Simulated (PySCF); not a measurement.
PySCF input:

```python
from pyscf import gto, scf, dft

mol = gto.M(
    atom='''
    C    -0.00000000   -0.00000000   -1.23960541
    N     0.00000000    0.00000000    0.00000000
    C     0.00000000    0.00000000    1.23960541
    ''',
    basis='def2-tzvpd',
    charge=0,
    spin=1,
    symmetry='D2h',
    verbose=4,
)

mf = scf.UHF(mol).density_fit(auxbasis='def2-universal-jkfit')
mf.conv_tol = 1e-9
mf.max_cycle = 100
mf.max_memory = 1500
mf.kernel()
if not mf.converged:
    mf = mf.newton()
    mf.kernel(mf.make_rdm1())
mf.analyze()
```

Question: Predict the final energy.

Answer: -130.07259 Eh (HF/def2-TZVPD).

It need not be the lowest isomer of its formula.

The determinant is spin-contaminated: <S^2> is 0.87 against 0.75 for a pure state.
